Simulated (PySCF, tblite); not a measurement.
Isomers of C2H6F3PSi, one GFN2-xTB conformer each. Single-point energies are computed at PBE0/pcSseg-1 (PySCF, gas phase, no added dispersion term), electronic only.

**Question.** Rank them by PBE0/pcSseg-1 energy, lowest first (kcal/mol).
A. `[F:1][C:2]([F:3])([F:4])[CH2:5][SiH2:6][PH2:7]` with C2–C5–Si6–P7 -177°, C5–Si6–P7–H -87° and 180°
B. `CP([SiH3])C(F)(F)F`

**Answer.** A (0.0), B (11.6).

As drawn, the lower has an Si–C bond, which the higher lacks. GFN2-xTB itself gives, in the same order: 0.0, 1.2. Both levels put the same isomer lowest.

**Question.** Which frontier levels, dipoles and rotational constants go with these structures?

**Answer.** 
```
            SMILES  HOMO (eV, PBE0/pcSseg-1)  LUMO (eV)  dipole (D)       A, B, C (MHz)
  FC(F)(F)C[SiH2]P                     -7.86       0.24        2.22  4205, 743.7, 722.6
CP([SiH3])C(F)(F)F                     -7.53      -0.01        2.40    2366, 1444, 1171
```

**Question.** What happens when harmonic zero-point energies from GFN2-xTB frequencies are added?

**Answer.** 
| SMILES | ZPE (kcal/mol) | electronic (kcal/mol) | with ZPE (kcal/mol) |
| --- | --- | --- | --- |
| FC(F)(F)C[SiH2]P | 46.7 | 0.0 | 0.0 |
| CP([SiH3])C(F)(F)F | 46.9 | 11.6 | 11.8 |

The zero-point energies span 0.2 kcal/mol. The order is unchanged.

Wall-clock times with 13 atoms in the input: PBE0/pcSseg-1 NMR shielding in PySCF (2 runs), 15 to 19 s each. They ran on one thread of Arm Neoverse V1 or Intel Xeon 6975P-C. The hosts were shared with other jobs, which can slow a run.
